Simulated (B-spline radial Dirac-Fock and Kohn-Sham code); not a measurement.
# Photoelectron lines of Th²⁺ at 862 eV

System: Th²⁺, 1s2 2s2 2p6 3s2 3p6 3d10 4s2 4p6 4d10 4f14 5s2 5p6 5d10 5f1 6s2 6p6 6d1.

Input of the calculation (task.json; shells as n, l, electrons):

```json
{"items": [{
  "Z": 90,
  "q": 2,
  "cfg": [[1, 0, 2], [2, 0, 2], [2, 1, 6], [3, 0, 2], [3, 1, 6], [3, 2, 10], [4, 0, 2], [4, 1, 6], [4, 2, 10], [4, 3, 14], [5, 0, 2], [5, 1, 6], [5, 2, 10], [5, 3, 1], [6, 0, 2], [6, 1, 6], [6, 2, 1]],
  "A": 232,
  "rrms": 5.7848,
  "do": ["binding", "quiet", "photo"],
  "hv": [29.5, 29.8, 37.5, 42.4, 62.8, 65.3, 84.2, 120.0, 121.0, 227.0, 257.0, 436.0, 665.0, 813.0, 862.0, 869.0, 2170.0, 3960.0, 5680.0, 9270.0, 16000.0, 20800.0, 26400.0, 33300.0]
}]}
```

Command: `python xray_run.py task.json out`

The computed values come from a radial atomic solver: independent-particle photoionisation in a Dirac-Hartree-Slater potential with a Latter tail, all multipoles, thresholds from Dirac-Fock ΔSCF. The asymmetry parameter β is from the dipole term alone. Kinetic energies are from the vacuum level. Open shells are spread statistically over j, without multiplet splitting.

```
subshell  electrons  binding (eV)  kinetic (eV)  σ (kb)      β
   4d3/2          4         735.9         126.1     221  -0.42
   4d5/2          6         698.3         163.7     371  -0.11
   4f5/2          6         361.9         500.1     950   0.62
   4f7/2          8         352.6         509.4       ?      ?
      5s          2         315.4         546.6    20.8   1.55
   5p1/2          2         252.9         609.1    15.8   0.87
   5p3/2          4         206.8         655.2    62.5   0.98
   5d3/2          4         112.3         749.7    58.9   0.66
   5d5/2          6         105.4         756.6    91.0   0.98
   5f5/2       0.43         17.29         844.7    4.22   0.89
   5f7/2       0.57         16.82         845.2    5.36   0.92
      6s          2         63.85         798.1    4.86   1.63
   6p1/2          2         44.24         817.8    3.27   1.09
   6p3/2          4         36.35         825.6    10.9   1.11
   6d3/2        0.4         16.82         845.2   0.566   0.76
   6d5/2        0.6         16.47         845.5   0.839   1.06
```

Question: What are σ and β for 4f7/2?

Answer: σ = 1240 kb, the largest of all subshells and 40 % of the total, and β = 0.66.

Run: 9.1 s of CPU time on 1 thread of Neoverse-N1 (shared host), peak memory 0.47 GiB.
